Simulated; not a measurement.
Gas-phase electronic energies from the program, PBE0-D4/def2-TZVP geometries. CBS: MP2 limit from def2 TZ/QZ plus the TZ coupled-cluster correction, frozen cores. This one scheme is used for every species. DFT in def2-TZVPP. For Se outer-core shells are correlated without core-valence functions, which leaves a few kJ/mol of doubt a bond. Scalar relativity is left out up to krypton. Each species was taken in one conformer, which may not be the lowest. Close contacts that the SMILES don't draw, and that count in the energies: Se···B 2.28 Å in `C#CB[SiH2][SeH]`.

Reaction (cleavage of the Si–B bond): `C#CB[SiH2][SeH]` + PH₃ → `P[SiH2][SeH]` + `BC#C`

`C#CB[SiH2][SeH]`:

Cartesian coordinates in Å:
```
C -0.931 -2.372 -0.245
C -0.412 -1.398 0.244
B 0.274 -0.176 0.834
Si 1.201 1.120 -0.306
Se -0.976 1.697 0.459
H -1.388 -3.239 -0.662
H 0.532 -0.092 1.999
H 2.118 2.155 0.229
H 1.172 1.139 -1.788
H -1.590 1.166 -0.765
```

PH₃:

Z-matrix (Å, degrees):
```
P
H 1 1.420
H 1 1.420 2 93.1
H 1 1.420 2 93.1 3 93.3
```

`P[SiH2][SeH]`:

Cartesian coordinates in Å:
```
P 1.112 -1.529 -0.472
Si -0.472 -0.207 0.419
Se -0.204 1.932 -0.331
H 0.917 -1.025 -1.786
H 2.161 -0.617 -0.179
H -0.356 -0.264 1.899
H -1.803 -0.737 0.028
H -1.356 2.447 0.422
```

`BC#C`:

```xyz
6

B    -0.964   -0.558   -0.207
C     0.313    0.181    0.067
C     1.342    0.777    0.288
H    -1.823   -0.588    0.622
H    -1.117   -1.114   -1.251
H     2.249    1.302    0.482
```

| level | ΔE (eV) |
| --- | --- |
| r2SCAN0-D4 | -0.27 |
| r2SCAN0 | -0.28 |
| RPA@PBE/def2-TZVPP | -0.21 |
| MP2/def2-QZVPP | -0.23 |

Question: What does CCSD(T)/CBS give? (Estimate.)

Answer: the program gave: -0.31 eV. The listed levels differ from it by 0.04, 0.03, 0.10, 0.08 eV.

Largest T1 diagnostic among the species: 0.014.

The D4 term adds +0.05 eV with B3LYP and +0.03 eV with PBE0; it sums over pairs of atoms, weighted by their polarisabilities, and B3LYP, whose exchange is more repulsive, gets the larger term. From r2SCAN to r2SCAN0 (25 % exact exchange), in def2-TZVPP and without D4, ΔE moves by −0.05 eV. In def2-TZVPP, CCSD(T) changes the Hartree–Fock value by +0.60 eV (the triples alone add +0.08 eV) and MP2 changes it by +0.65 eV.

B3LYP here is the variant with VWN-RPA as its local correlation; programs differ in this.

CCSD(T)/CBS has its own doubt, a few kJ/mol and more with outer-core shells, so smaller differences from it don't rank the levels.

Wall times of runs on species here (4 to 10 atoms): PBE0-D4/def2-TZVPP single point (4 runs), 0.65 to 4.5 s each on 2 to 4 threads; r2SCAN0-D4/def2-TZVPP single point (4 runs), 1.4 to 7.5 s each on 2 to 4 threads; CCSD(T)/def2-QZVPP single point, 10 s on 2 threads; PBE0-D4/def2-TZVP relaxation (4 runs), 2.5 to 45 s each on 2 to 4 threads; CCSD(T)/def2-TZVPP single point (4 runs), 1 s to 3.4 min each on 2 to 4 threads; PBE0-D4/def2-TZVP vibrational analysis (3 runs), 8.5 s to 3.3 min each on 2 to 4 threads. The processor was Arm Neoverse V1 (where recorded). Some hosts were shared, so the times are rough. The program was a development build.
